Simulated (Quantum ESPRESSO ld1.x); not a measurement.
The numbers below are computed, except where a source is named.
Bk III, configuration [Rn] 5f8.5 7s0.5 (fractional occupations, a model configuration). Code: ld1.x of Quantum ESPRESSO 7.5. Model: Dirac Kohn-Sham, PBEsol, spin-unpolarised, spherical densities, point nucleus; open shells fill j = l - 1/2 first.

Spin-orbit splittings of the eigenvalues, e(l+1/2) - e(l-1/2), with zeta = 2 splitting/(2l+1) and mean radii in bohr:

shell  occ.  splitting (eV)  zeta (eV)  <r> j=l-1/2  <r> j=l+1/2
2p        6            5000       3333      0.04176      0.05271
3p        6            1168      778.8       0.1271       0.1467
3d       10           229.3      91.70       0.1261       0.1318
4p        6           312.8      208.5       0.2909       0.3289
4d       10           56.32      22.53       0.3235       0.3345
4f       14           15.32      4.379       0.3190       0.3243
5p        6           78.83      52.55       0.6217       0.7022
5d       10           11.71      4.686       0.7740       0.8020
5f      8.5           1.508     0.4307        1.184        1.223
6p        6           12.53      8.352        1.476        1.728

The calculation behind this took 1 s of wall time on one thread (processor not recorded).
